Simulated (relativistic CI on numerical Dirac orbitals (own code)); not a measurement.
**Sensitivity of the levels of Ds XCV to α and to the nuclear radius**

Method of calculation: Dirac-Coulomb-Breit CI, separate exchange-only KLI orbitals for each configuration, derivatives by finite differences, unscaled Slater integrals, QED left out (own radial code, finite nucleus).

Configurations in the expansion (outside the closed core [Ne]): 3s2 3p4, 3s2 3p3 3d, 3s 3p5, 3s2 3p2 3d2, 3p6, 3s 3p4 3d, 3p4 3d2, 3s 3p3 3d2. Levels of other configurations are missing.

With x = (α/α₀)² − 1 an excitation energy changes as ω = ω₀ + qx; K = 2q/ω₀ is the relative enhancement. Terms are leading LS components, so labels can repeat. The field-shift factor is F = δν/δ⟨r²⟩ for the transition from the lowest level.

Lowest level 3s2 3p4 3P_2.

```
           Level  ω₀ (cm⁻¹)   q (cm⁻¹)      K  F (GHz/fm²)
    3s2 3p4 1S_0     273123      33480  0.245         49.5
3s2 3p3 3d 3D°_2    3236983     396100  0.245          728
3s2 3p3 3d 3F°_3    3354735     385200   0.23          750
3s2 3p3 3d 3D°_1    3365117     412300  0.245          691
3s2 3p3 3d 3P°_0    3369790     433500  0.257          720
3s2 3p2 3d2 3F_2    6600929     823600   0.25         1410
3s2 3p2 3d2 3P_0    6968173     882900  0.253         1430
3s2 3p3 3d 3F°_4    7266699  4.587e+06   1.26         1720
3s2 3p3 3d 3D°_2    7402186  4.632e+06   1.25         1590
3s2 3p3 3d 3D°_3    7630461  4.635e+06   1.21         1670
3s2 3p3 3d 3D°_1    7796899  4.664e+06    1.2         1690
3s2 3p2 3d2 3F_3   10718660  5.043e+06  0.941         2330
3s2 3p2 3d2 3P_2   10866311  5.047e+06  0.929         2340
```

At this charge energies of transitions that change n are usually good to better than 1 %, and those within a shell (Δn = 0) to a few per cent.
